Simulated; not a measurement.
A barrier at the coupled-cluster level

Start structure (C3H10Si, singlet), relaxed at PBE0-D4/def2-TZVP:

Si1  (-0.386, 0.597, 0.931)
C2  (1.204, -0.129, 0.244)
C3  (1.284, -0.111, -1.279)
C4  (-1.895, -0.331, 0.323)
H5  (-1.849, -1.383, 0.614)
H6  (-0.346, 0.561, 2.422)
H7  (-0.488, 2.028, 0.517)
H8  (2.043, 0.429, 0.675)
H9  (1.304, -1.154, 0.619)
H10  (0.483, -0.703, -1.731)
H11  (1.196, 0.906, -1.671)
H12  (2.232, -0.520, -1.639)
H13  (-1.973, -0.284, -0.766)
H14  (-2.809, 0.095, 0.742)
(Å)

The step: C₃H₁₀Si (CC[SiH2]C) → CH₄Si ([CH2][SiH2]) + C₂H₆ (CC); bonds formed: C2–H5; bonds broken: Si1–C2, C4–H5. Computed with an electronic-structure code (basis: def2-TZVPP and def2-QZVPP); correlated methods freeze the cores. Extrapolation: Hartree–Fock as exp(−7.88 √X), correlation as X^−2.97. Energies below are by CCSD(T) at an estimated basis limit (MP2 extrapolated from triple and quadruple zeta, plus CCSD(T) − MP2 in triple zeta).

**Question.** What are the electronic barrier and the energy of the step, from the start structure to the end structure? (An estimate is asked for; the value comes from the calculation.)

**Answer.** The calculation gives: Barrier 4.115 eV; step energy 2.158 eV (uphill); reverse barrier, their difference, 1.957 eV. Barrier and step energy count from the start structure, the reverse barrier from the end structure.

The saddle point: One imaginary mode of 1506i cm⁻¹.
```tsv
pair	start (Å)	saddle (Å)	end (Å)
C2–H5	3.32	1.35	1.09
Si1–C2	1.88	2.16	3.71
C4–H5	1.09	1.73	4.12
```

Zero-point energy (harmonic, PBE0-D4): ZPE is 3.236 eV at the start and 3.057 eV at the saddle, so the barrier goes from 4.115 to 3.935 eV.

The T1 diagnostic stays at or below 0.012. The restricted Hartree–Fock reference is unstable towards an unrestricted one at one or more of these structures.

Labels in which every atom is bracketed show which atoms are joined, not bond orders.

For scale, one of the runs: CCSD(T)/def2-TZVPP, 275 basis functions, launched by `dft run in.yaml --threads 4 --pin off --events-out ev --progress --plain --max-ram 9574MiB`. Time: 2.7 min of wall clock on 4 CPU threads of an Arm Neoverse V2; the host was shared. Peak host memory: 7.4 GiB.
